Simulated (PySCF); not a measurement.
Constitutional and geometric isomers with formula C2H7BO. All species are isolated molecules in the gas phase. One relaxed conformer stands for each flexible species; it need not be the lowest. Strings in code marks are SMILES.

These are PySCF 2.14.0 with PBE-D3(BJ)/def2-TZVP // PBE0-D4/def2-TZVP values and carry that method's errors. All candidates: neutral, multiplicity 1. Excitations are Tamm–Dancoff values on a coarser integration grid. The basis has no diffuse functions, so Rydberg states are missing or too high.

```
Property                Value
-------------------  --------
LUMO                 -0.32 eV
T1 excitation (TDA)   6.29 eV
HOMO                 -6.96 eV
```

Question: Which member has these values?
A) `CBOC` (C–B–O–C torsion 180°)
B) `BOCC` (B–O–C–C torsion 115°)
C) `CB(C)O` (C–B–O–H torsion 2°)
D) `CCBO` (C–C–B–O torsion 0°, C–B–O–H torsion 0°)

Answer: C, `CB(C)O` (C–B–O–H torsion 2°). The others give `CBOC` (C–B–O–C torsion 180°): -0.75 eV, 5.81 eV, -6.90 eV; `CCBO` (C–C–B–O torsion 0°, C–B–O–H torsion 0°): -0.75 eV, 5.80 eV, -6.91 eV; `BOCC` (B–O–C–C torsion 115°): -1.30 eV, 5.38 eV, -7.04 eV
